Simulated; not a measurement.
Species: Am XXIV. Configuration: [Xe] 4f14 5d4 (the NIST ground configuration). Calculated with a radial shooting solver on a logarithmic mesh with Libxc functionals: scalar-relativistic Kohn-Sham, PBEsol, spin-polarised, spherical densities, finite nucleus; open shells are filled with parallel spins first (spin-orbit coupling, left out, can overturn this in heavy ions); Fermi nuclear charge, rms radius 5.9048 fm.

Radial electron density D(r) = 4 pi r^2 rho(r):

r (bohr),D(r) (e/bohr),spin D(r)
0.0006898,16.14,-0.000222
0.0007903,19.30,-0.000264
0.0008982,22.77,-0.000310
0.001029,27.05,-0.000366
0.001179,32.01,-0.000430
0.00134,37.35,-0.000498
0.001535,43.78,-0.000579
0.001745,50.58,-0.000663
0.001999,58.60,-0.000760
0.00229,67.40,-0.000862
0.002603,76.30,-0.000962
0.002982,86.25,-0.00107
0.003389,95.87,-0.00117
0.003883,106.0,-0.00126
0.004449,115.7,-0.00134
0.005056,123.8,-0.00140
0.005793,130.9,-0.00144
0.006584,135.7,-0.00144
0.007543,138.4,-0.00141
0.008642,138.3,-0.00130
0.009822,135.9,-0.00110
0.01125,131.6,-0.000646
0.01279,126.8,0.000237
0.01465,122.7,0.00218
0.01679,121.4,0.00617
0.01908,124.4,0.0135
0.02186,132.9,0.0280
0.02484,145.5,0.0523
0.02846,161.8,0.0966
0.03261,177.1,0.169
0.03706,186.5,0.274
0.04246,187.6,0.433
0.04865,179.3,0.646
0.05529,166.0,0.885
0.06335,153.0,1.15
0.072,148.4,1.34
0.08249,155.2,1.41
0.0945,169.6,1.25
0.1074,180.7,0.890
0.1231,179.0,0.387
0.1399,162.0,0.0249
0.1602,135.6,0.0589
0.1836,116.0,0.692
0.2086,113.1,1.67
0.239,123.0,2.56
0.2717,131.1,2.65
0.3113,125.0,1.75
0.3566,102.6,0.451
0.4053,75.98,-0.0397
0.4643,53.57,1.14
0.5278,41.81,3.70
0.6046,35.23,6.60
0.6927,28.70,8.01
0.7873,20.59,7.28
0.902,11.74,5.03
1.025,5.517,2.75
1.175,1.900,1.09
1.346,0.4868,0.317
1.529,0.09984,0.0723
1.752,0.01289,0.0103
1.991,0.001276,0.00109

D(r) has 4 maxima, at r = 0.00804, 0.0405, 0.114, 0.278 bohr, and minima at 0.0164, 0.0714, 0.200 bohr, inside which lie 1.83, 10.79, 30.25 electrons.

Cost: the run behind this needed 0.25 s of wall time on one thread (processor not recorded).
